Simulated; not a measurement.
Reactions of `C[CH2][Al]([OH])[O]C`.

Calculated with an electronic-structure code (gas phase, PBE0-D4/def2-TZVP geometries, no zero-point term in ΔE). CCSD(T)/CBS adds triple-zeta CCSD(T) − MP2 to the extrapolated MP2 energy (def2 sets, frozen cores). This one scheme is used for every species. Functionals use def2-TZVPP. def2 core potentials past Kr. For Br, Se, Ti, Zr outer-core shells are correlated without core-valence functions, which leaves a few kJ/mol of doubt a bond. Scalar relativity is left out up to krypton. Each species was taken in one conformer, which may not be the lowest.

| reaction | PBE0-D4 (kJ/mol) | CCSD(T)/CBS(def2) (kJ/mol) |
| --- | --- | --- |
| `C[CH2][Al]([OH])[O]C` + `[OH][Ti]([F])([F])[SeH]` → `C[O][Ti]([F])([F])[SeH]` + `C[O][Al]([CH3])[OH]` | 16 | 15 |
| `C[CH2][Al]([OH])[O]C` + NH₃ → `C[CH2][Al]([NH2])[OH]` + CH₃OH | 44 | 45 |
| `C[CH2][Al]([OH])[O]C` + HCl → `C[O][Al]([OH])[Cl]` + ethane | -171 | -174 |
| `C[CH2][Al]([OH])[O]C` + silanol → `C[O][Al]([OH])[O][SiH3]` + ethane | -162 | -171 |
| `C[CH2][Al]([OH])[O]C` + `O[SiH](Br)O[SiH3]` → `CO[SiH](Br)O[SiH3]` + `C[CH2][Al]([OH])[OH]` | -5 | -8 |
| `C[CH2][Al]([OH])[O]C` + H–F → `C[O][Al]([OH])[F]` + ethane | -184 | -192 |
| `C[CH2][Al]([OH])[O]C` + HCl → `C[CH2][Al]([OH])[Cl]` + CH₃OH | -43 | -38 |
| `C[CH2][Al]([OH])[O]C` + H₂O → `C[CH2][Al]([OH])[OH]` + CH₃OH | -4 | -3 |
| `C[CH2][Al]([OH])[O]C` + H₂S → `C[O][Al]([OH])[SH]` + ethane | -120 | -120 |
| `C[CH2][Al]([OH])[O]C` + `[OH][Zr]([OH])([Cl])[c]1ccccc1` → `C[O][Zr]([OH])([Cl])[c]1ccccc1` + `C[O][Al]([CH3])[OH]` | 23 | 25 |

Largest T1 diagnostic: 0.023, for `[OH][Ti]([F])([F])[SeH]`.

Wall times of runs on species here (2 to 20 atoms): PBE0-D4/def2-TZVPP single point (23 runs), 0.15 to 7 s each on 2 to 4 threads, plus one NVIDIA H100 GPU for 6 of the runs; PBE0-D4/def2-TZVP vibrational analysis (18 runs), 0.8 s to 4 min each on 2 to 4 threads, plus one NVIDIA H100 GPU for 2 of the runs. They ran on various AMD EPYC, Arm Neoverse and Intel Xeon processors (where recorded). Some hosts and some GPUs were shared, so the times are rough. The program was a development build.
